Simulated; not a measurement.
(HBe-mu-NMe2)2 (C4H14Be2N2), relaxed as a singlet with RKS PBE-D4/def2-SVP, starting from the GFN2-xTB geometry. Force threshold 0.02 eV/Å.

Another isomer (singlet) lies 1.91 eV lower at PBE0-D4/def2-TZVP; other spin states weren't run for this one.

Start:

```xyz
22

Be    0.910   -0.297   -0.600
Be   -0.981    0.152    0.538
C    -1.367   -0.039   -2.257
C    -0.269    1.740   -1.133
C     1.325    0.181    2.131
C     0.343   -1.807    1.283
N    -0.582    0.325   -1.096
N     0.542   -0.389    1.055
H     1.976   -0.611   -1.261
H    -2.085    0.353    1.182
H    -2.313    0.516   -2.290
H    -1.599   -1.103   -2.221
H    -0.822    0.161   -3.188
H     0.313    2.002   -2.026
H     0.322    2.015   -0.261
H    -1.177    2.356   -1.129
H     2.314   -0.291    2.201
H     0.823    0.062    3.100
H     1.471    1.246    1.955
H    -0.194   -1.993    2.221
H     1.297   -2.347    1.325
H    -0.246   -2.231    0.471
```

```
step  energy (eV)  largest force component (eV/Å)  SCF passes
   1   -8143.3096                           0.993          20
   2   -8143.5302                           0.307          19
   3   -8143.5719                           0.207          19
   4   -8143.5969                           0.203          18
   5   -8143.6024                           0.080          18
   6   -8143.6038                           0.033          20
   7   -8143.6042                           0.003          20
```

Force components are those of the run's own axes.

End:

Cartesian coordinates in Å:
```
Be 0.941 -0.288 -0.604
Be -0.995 0.172 0.561
C -1.281 -0.019 -2.121
C -0.276 2.005 -1.249
C 1.254 0.111 2.040
C 0.336 -2.023 1.357
N -0.487 0.566 -1.033
N 0.471 -0.600 1.020
H 2.052 -0.630 -1.317
H -2.169 0.373 1.224
H -2.286 0.455 -2.193
H -1.436 -1.106 -1.951
H -0.771 0.096 -3.105
H 0.273 2.198 -2.199
H 0.326 2.443 -0.423
H -1.242 2.558 -1.288
H 2.283 -0.307 2.130
H 0.768 0.052 3.041
H 1.354 1.187 1.781
H -0.187 -2.164 2.330
H 1.329 -2.524 1.418
H -0.257 -2.554 0.581
```

By distances, no bond broke or formed. The bond that changes most is Be2–H10, from 1.29 to 1.36 Å (atoms count from 1).

No frequencies were taken in this run, so the end may be a saddle point.

Run time 17 s (4 threads of Arm Neoverse V1 on a shared host).
